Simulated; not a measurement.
Results of a calculation; reference values are marked as such.
Pu III, 92 electrons, occupied as [Rn] 5f5.5 7p0.5 (fractional occupations, a model configuration). Level of theory: Dirac Kohn-Sham, BLYP, spin-unpolarised, spherical densities, point nucleus; open shells are shared between the two j in proportion to 2j + 1 (a radial shooting solver on a logarithmic mesh with Libxc functionals).

X-ray form factor f0, the Fourier transform of the density (f0(0) = 92):

| sin(theta)/lambda (1/angstrom) | f0 (electrons) |
|---|---|
| 0.05 | 90.851 |
| 0.1 | 87.858 |
| 0.15 | 83.816 |
| 0.2 | 79.301 |
| 0.25 | 74.721 |
| 0.3 | 70.360 |
| 0.4 | 62.757 |
| 0.5 | 56.549 |
| 0.6 | 51.332 |
| 0.8 | 42.901 |
| 1 | 36.456 |
| 1.25 | 30.233 |
| 1.5 | 25.272 |
| 2 | 18.344 |

The calculation behind this needed 0.31 s of wall time on one thread (processor not recorded).
